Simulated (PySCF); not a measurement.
## How the electrostatic solvation energy scales with the dielectric constant

System: CH₃Si, charge +1, singlet, at a GFN2-xTB geometry (a state made from the parent by changing its charge). Level: M062X/6-31G in PySCF. Sums are taken with unrounded values, so a last digit can differ.

IEF-PCM at a fixed geometry gives E(solvent) - E(gas) = -62.06 kcal/mol in dimethylsulfoxide (ε = 46.826). Other solvents: acetonitrile (ε = 35.688), methanol (ε = 32.613).

Q: Estimate the other solvents by scaling with f(ε) = 1 - 1/ε (Born, for a charge).

A: f = 0.9786 for dimethylsulfoxide; each estimate is -62.06 × f(ε)/0.9786.
| solvent | f(ε) | estimate (kcal/mol) | IEF-PCM run (kcal/mol) |
|---|---|---|---|
| acetonitrile | 0.9720 | -61.64 | -61.63 |
| methanol | 0.9693 | -61.47 | -61.46 |
A sphere with this energy has the Born radius q²f/(2|ΔE|) = 2.62 Å. Cavity and dispersion terms are in neither column.
